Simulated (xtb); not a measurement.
BI2, charge +1, singlet, geometry from GFN2-xTB (a state made from the parent by changing its charge). Base run: GFN2-xTB run with xtb 6.7.1.

The xtb input:
```
$ xtb mol.xyz --gfn 2 --chrg 1 --json

# file mol.xyz
3

I     -0.00000000    -0.00000000    -1.97677716
B      0.00000000     0.00000000     0.00000000
I      0.00000000     0.00000000     1.97677716
```

Each row names what was changed in the base input (with any setting that the change needs).

```tsv
change	ΔE vs base (mEh)	HOMO-LUMO gap (eV)	G_solv (kcal/mol)	SCF cycles
base	0.000	3.77	-	14
alpb = cs2	-67.192	3.82	-42.39	14
gbsa = chcl3	-85.460	3.85	-54.19	14
alpb = water	-67.813	3.71	-42.95	14
acc = 0.1	0.000	3.77	-	14
etemp = 3000	-0.052	3.77	-	14
```

ALPB and GBSA are two models with their own fitted parameters for each solvent, which aren't always the measured dielectric constant.
